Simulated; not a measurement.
C3H8Cl2OSn (`CC[O][Sn]([CH3])([Cl])[Cl]`). Charge 0, multiplicity 1. Sn: def2 effective core potential.

| atom | x (Å) | y (Å) | z (Å) |
| --- | --- | --- | --- |
| C1 | -1.8691 | -1.5397 | -0.0780 |
| C2 | -1.3629 | -0.5057 | -1.0567 |
| O3 | -0.6563 | 0.5526 | -0.4326 |
| Sn4 | 1.0525 | 0.3128 | 0.4559 |
| C5 | 2.0958 | 2.1458 | 0.5182 |
| Cl6 | 0.7062 | -0.5162 | 2.5978 |
| Cl7 | 2.1775 | -1.3552 | -0.7050 |
| H8 | -2.4738 | -2.2875 | -0.5978 |
| H9 | -1.0429 | -2.0643 | 0.4109 |
| H10 | -2.4820 | -1.0732 | 0.6957 |
| H11 | -2.2039 | -0.0335 | -1.5752 |
| H12 | -0.7385 | -0.9849 | -1.8213 |
| H13 | 1.4354 | 2.9024 | 0.9396 |
| H14 | 2.9786 | 2.0273 | 1.1439 |
| H15 | 2.3835 | 2.4194 | -0.4956 |

Problem. List the harmonic frequencies (cm⁻¹, unscaled) at PBE0-D4/def2-TZVP. (An estimate is asked.)

Solution. The calculation gave: 34, 40, 66, 92, 106, 117, 126, 144, 211, 287, 365, 375, 447, 547, 571, 786, 790, 805, 914, 1102, 1130, 1176, 1227, 1313, 1387, 1412, 1444, 1446, 1479, 1481, 1507, 3021, 3045, 3065, 3081, 3119, 3135, 3187, 3191.

Problem. Is this a minimum?

Solution. Yes, all 39 modes are real.

Problem. Give the ideal-gas thermochemistry at 298.15 K and 1 bar (rigid rotor, harmonic oscillator; point group C1, symmetry number 1).

Solution. Zero-point energy 285.7 kJ/mol; H(298) − E = 318.7 kJ/mol; entropy 469.9 J/(mol·K), of which translation 177.7, rotation 126.5, vibration 165.7; G(298) − E = 178.5 kJ/mol. Modes under 100 cm⁻¹ are hindered rotations or soft bends, so the harmonic entropy is rough.

Problem. Rotational constants (cm⁻¹)?

Solution. 0.03892, 0.03161, 0.02765.

Wall-clock times of runs on this molecule (15 atoms): PBE0-D4/def2-TZVP relaxation, 50 s; PBE0-D4/def2-TZVP vibrational analysis, 2.4 min. They ran on one NVIDIA H100 GPU, with 3 threads (processor not recorded). Some GPUs were shared, and the program was a development build.
